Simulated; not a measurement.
The numbers below are computed, except where a source is named.
Ionisation of the mendelevium ion Md12+, [Hg] 5f7 6p2, to [Hg] 5f6 6p2 as the strength of local exchange is varied. Code: a radial shooting solver on a logarithmic mesh with Libxc functionals. Model: scalar-relativistic Kohn-Sham, Slater X-alpha exchange (alpha = 2/3 is LDA exchange), no correlation, spin-polarised, spherical densities, point nucleus; open shells are filled with parallel spins first (spin-orbit coupling, left out, can overturn this in heavy ions).

| alpha | E(Md12+) (hartree) | exchange (hartree) | IE (eV) | -e of the level emptied (eV) | <r> of it (bohr) |
|---|---|---|---|---|---|
| 0.606 | -35537.1961 | -477.4253 | 217.91 | 205.97 (5f) | 0.8735 |
| 0.667 | -35585.7763 | -526.1734 | 221.18 | 209.18 (5f) | 0.8682 |
| 0.74 | -35643.9974 | -584.6773 | 225.12 | 213.06 (5f) | 0.8620 |
| 0.779 | -35675.1394 | -616.0069 | 227.24 | 215.15 (5f) | 0.8587 |
| 0.798 | -35690.3206 | -631.2887 | 228.28 | 216.17 (5f) | 0.8571 |
| 0.871 | -35748.7062 | -690.1170 | 232.29 | 220.13 (5f) | 0.8511 |
| 1.015 | -35864.1463 | -806.6917 | 240.32 | 228.05 (5f) | 0.8396 |

NIST Atomic Spectra Database: 240 +/- 12 eV (theoretical). The Delta-SCF value meets it near alpha = 1.01. Open shells are spherical and high-spin; term and fine-structure splittings are not resolved. Spin-orbit splitting is averaged out at the scalar-relativistic level.

Cost: 14 timed runs behind this needed 0.48 to 0.64 s of wall time each (median 0.55 s), on one thread (processor not recorded).
